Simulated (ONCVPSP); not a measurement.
# Cutoff test, aluminium, ONCV

```json
{
 "Element": "Al (Z = 13)",
 "Generator": "ONCVPSP 4.0.1",
 "Type": "optimised norm-conserving Vanderbilt (ONCV)",
 "Functional": "revPBE",
 "Relativity": "scalar-relativistic",
 "Frozen core": "[Ne]",
 "Valence charge": "3",
 "Reference configuration": "3s2 3p1",
 "Partial waves": "3s: rc 2.00 bohr, ncon 4, nbas 9, qcut 3.1 1/bohr, 1 projector; 3p: rc 1.90 bohr, ncon 4, nbas 7, qcut 3.7 1/bohr, 2 projectors, debl 3.3 Ha; d scattering state at 0.32 Ha: rc 1.85 bohr, ncon 4, nbas 9, qcut 4.9 1/bohr, 2 projectors, debl 3.4 Ha",
 "Local potential": "polynomial inside 1.70 bohr (lpopt 5, dvloc0 4 Ha)",
 "Core correction": "Teter function, fcfact 5, rcfact 1.5"
}
```

Q: For each optimised wave give the share of its norm inside rc, the residual kinetic energy above qcut (Ha) and the cutoffs (Ha) for errors of 10, 1, 0.1 and 0.01 mHa per electron.

A:

```tsv
wave	norm inside rc	residual KE	10 mHa	1 mHa	0.1 mHa	0.01 mHa
3s	0.322	1.2e-03	2.9	5.3	33.2	57.6
3p	0.126	6.8e-05	1.2	2.0	5.1	36.5
p projector 2	0.150	1.7e-02	8.9	46.3	57.2	76.0
d projector 1	0.151	3.5e-04	5.7	10.0	24.3	84.5
d projector 2	0.190	4.3e-02	16.5	71.8	110.6	126.7
```

The occupied waves need 5.3 Ha and 33 Ha for 1 and 0.1 mHa. The cutoffs count occupied waves only; projector 2 of the d channel, the hardest unoccupied one, needs 72 Ha at the loose tolerance.

Timing: the ONCVPSP run behind this needed 2.7 s of wall time on one thread (processor not recorded).
